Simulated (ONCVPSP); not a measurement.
## Building the ONCV potential for At (Z = 85) (LDA (Perdew-Wang 92), scalar-relativistic).

ONCVPSP 4.0.1 input, shortened (lines: element, Z, core and valence counts, functional; n l f; lmax; l rc ep ncon nbas qcut; lloc lpopt rc5 dvloc0; l nproj debl; icmod fcfact rcfact), LDA (Perdew-Wang 92), scalar-relativistic:

```
  At 85.00   13    2  -001012      upf
    1    0    2.00
    2    0    2.00
    2    1    6.00
    3    0    2.00
    3    1    6.00
    3    2   10.00
    4    0    2.00
    4    1    6.00
    4    2   10.00
    4    3   14.00
    5    0    2.00
    5    1    6.00
    5    2   10.00
    6    0    2.00
    6    1    5.00
    2
    0    1.50    0.00    3    7    4.00
    1    1.75    0.00    5    8    4.70
    2    1.60    0.30    5    8    5.30
    2    5    1.60    0.00
    0    3    2.60
    1    1    0.90
    2    0    2.40
    3    2.25    1.05
```

All-electron outer shells of the reference configuration (LDA (PZ), scalar-relativistic, ld1.x):

```json
{"shell": "5p", "level (eV)": "-116.90", "outermost node (bohr)": "0.46", "outermost maximum (bohr)": "0.81"}
{"shell": "5d", "level (eV)": "-39.73", "outermost node (bohr)": "0.49", "outermost maximum (bohr)": "0.97"}
{"shell": "6s", "level (eV)": "-19.66", "outermost node (bohr)": "0.93", "outermost maximum (bohr)": "1.70"}
{"shell": "6p", "level (eV)": "-6.85", "outermost node (bohr)": "1.07", "outermost maximum (bohr)": "2.16"}
```

Is a potential produced?

No. ONCVPSP 4.0.1 stopped with "test_data: rc < rc(lloc) for l = 0. Not allowed.": the input breaks a rule of the program: no channel may have a smaller radius than the local channel.

The ONCVPSP run behind this lasted 0.01 s of wall time on one thread (processor not recorded).
